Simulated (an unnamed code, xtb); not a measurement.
One start, two levels: [C3H9OSi]+ (intended: bonds 9 C–H, 1 C–O, 2 C–Si, 1 O–Si), torsions set: C1-O2-Si3-C4 = 90 deg, C4-Si3-C5-H12 = 180 deg.

```xyz
14

C      0.5847     1.6588    -1.6090
O     -0.1594     0.9865    -0.6126
Si    -0.2994    -0.2781     0.3071
C      0.6040     0.0634     1.9095
C     -1.2093    -1.8384    -0.1997
H      1.3978     1.0448    -1.9939
H      0.9874     2.5722    -1.1733
H     -0.1014     1.9135    -2.4187
H      0.0469    -0.3028     2.7712
H      1.5745    -0.4309     1.9304
H      0.7736     1.1325     2.0438
H     -1.6368    -1.7365    -1.1978
H     -2.0241    -2.0878     0.4830
H     -0.5385    -2.6974    -0.2404
```
Charge +1, spin multiplicity 1.

With GFN2-xTB (xtb) the first stationary point (very flat minimum (lowest mode 17 cm⁻¹; its symmetry is not resolved)) lies 3.99 kcal/mol below the start; the intended bonds are there; point group C1.

**Question.** What does PBE0/def2-TZVP, restricted (unnamed code) give from the same start?

**Answer.** The same connectivity: the first stationary point (minimum) lies 9.24 kcal/mol below the start; the intended bonds are there; point group C1.
Bond lengths (Å): C1–O2 1.435, C1–H6 1.088, C1–H7 1.088, C1–H8 1.090, O2–Si3 1.571, Si3–C4 1.817, Si3–C5 1.823, C4–H9 1.095, C4–H10 1.096, C4–H11 1.090, C5–H12 1.091, C5–H13 1.097, C5–H14 1.094; angles (°): O2–C1–H6 107.5, O2–C1–H7 107.5, O2–C1–H8 111.2, H6–C1–H7 109.8, H6–C1–H8 110.4, H7–C1–H8 110.3, C1–O2–Si3 137.3, O2–Si3–C4 115.0, O2–Si3–C5 121.1, C4–Si3–C5 123.9, Si3–C4–H9 110.0, Si3–C4–H10 109.3, Si3–C4–H11 111.2, H9–C4–H10 107.0 (the first ones only).  Bonds are judged by distance (1.2 times the sum of covalent radii, 1.32 for bridging hydrogen, 1.5 where pieces are held stiffly; atoms across a flat four-ring of two O, N, S or halogen bridges, and doubly bridged s-block atoms, are not joined).
